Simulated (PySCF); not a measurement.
C2H9BS, charge -1, doublet, at the geometry of the source list (a state made from the parent by changing its charge; the spin is typed, not shown lowest) (in this run its highest filled SCF level lies above zero, so its values depend strongly on the basis, on diffuse functions most of all). Base run: DF-MN15/def2-SVP in PySCF.

The PySCF input:
```python
from pyscf import gto, scf, dft

mol = gto.Mole()
mol.atom = '''
    B     1.347300    0.346400    1.036100
    H     1.996000   -0.598900    1.339400
    H     1.673400    0.859200    0.013600
    H     1.162400    1.104200    1.928700
    C    -0.105900   -1.393400   -0.817700
    S    -0.439800   -0.406200    0.674000
    C    -1.266400    1.007500   -0.120200
    H     0.463000   -0.798500   -1.525900
    H    -1.044800   -1.725200   -1.249300
    H     0.483100   -2.249000   -0.504200
    H    -0.617800    1.422700   -0.885800
    H    -1.438400    1.748800    0.653300
    H    -2.212000    0.682500   -0.542000
'''
mol.basis = 'def2-svp'
mol.charge = -1
mol.spin = 1
mol.verbose = 4
mol.build()

mf = dft.UKS(mol)
mf.xc = 'mn15'
mf = mf.density_fit(auxbasis='def2-universal-jkfit')
mf.kernel()
```

Variants of this job, named by their change:

| change | ΔE vs base (mEh) | grid points | electrons on the grid | outcome |
|---|---|---|---|---|
| base | 0.000 | 149440 | 43.00000 | converged |
| grids.atom_grid = (75, 302) | 0.001 | 189480 | 43.00009 | converged |
| grids.radi_method = mura_knowles | 0.001 | 142560 | 43.00000 | converged |
| grids.atom_grid = (30, 110) | 6.128 | 32016 | 43.00141 | converged |
| grids.level = 0 | 168.3 | 10464 | 42.98316 | converged |
| grids.level = 7 | - | - | - | cut at the time limit |
| grids.atom_grid = (50, 194) | -0.107 | 85928 | 43.00025 | converged |
| grids.prune = off | 0.001 | 238576 | 43.00000 | converged |
| grids.atom_grid = (99, 590) | 0.018 | 422480 | 43.00000 | converged |
| grids.radi_method = gauss_chebyshev | -0.004 | 146200 | 43.00000 | converged |
| grids.prune = dft.gen_grid.sg1_prune | 0.166 | 64280 | 43.00050 | converged |

Open shells are given as the SCF converged; they aren't shown to be the lowest states, and a large step between rows can be another state.
